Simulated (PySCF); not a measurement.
Bonds (- single, = double, # triple, : aromatic): C1#C2 1.201 Å, C2-C3 1.401 Å, C3:O4 1.364 Å, O4:C5 1.333 Å, C5:N6 1.292 Å, N6:C7 1.366 Å, C7-C8 1.483 Å, C7:C3 1.378 Å. C1 carries H9; C5 carries H10; C8 carries H11, H12, H13.

In vacuum, rapidly exchanging positions averaged, single conformer, non-relativistic. Structure optimised with GFN2-xTB; PBE0/pcSseg-1 with gauge-including orbitals; PySCF.

Q: List the cross peaks expected in HSQC, COSY and HMBC spectra.

A: 

HSQC (one-bond C–H):
| δH | δC |
| --- | --- |
| 7.56 (H10) | 154.1 (C5) |
| 3.56 (H9) | 99.5 (C1) |
| 2.56 (H11/H12/H13) | 15.1 (C8) |

HMBC (two and three bonds, from the bond graph):
| δH | δC |
| --- | --- |
| 7.56 (H10) | 154.5 (C7), 136.8 (C3) |
| 3.56 (H9) | 136.8 (C3), 76.0 (C2) |
| 2.56 (H11/H12/H13) | 154.5 (C7), 136.8 (C3) |

No COSY cross peaks are expected.

Chemical shifts δ = σref − σ; $^{1}$H, $^{13}$C vs TMS, all at this level.

Shifts are as computed. Against solution values, carbons near 30 ppm lie about +3 ppm off and those near 130 ppm about +5 ppm. Of 1313 compounds with measured shifts, 239 miss one by over three times the rms of a fit or turn the order of signals round; such compounds aren't used in these exercises.

Cost: the PBE0/pcSseg-1 NMR shielding run behind this (13 atoms in its input) took 36 s (wall time) on one thread of Arm Neoverse N1, with a peak memory of 0.73 GiB. The host was shared with other jobs.
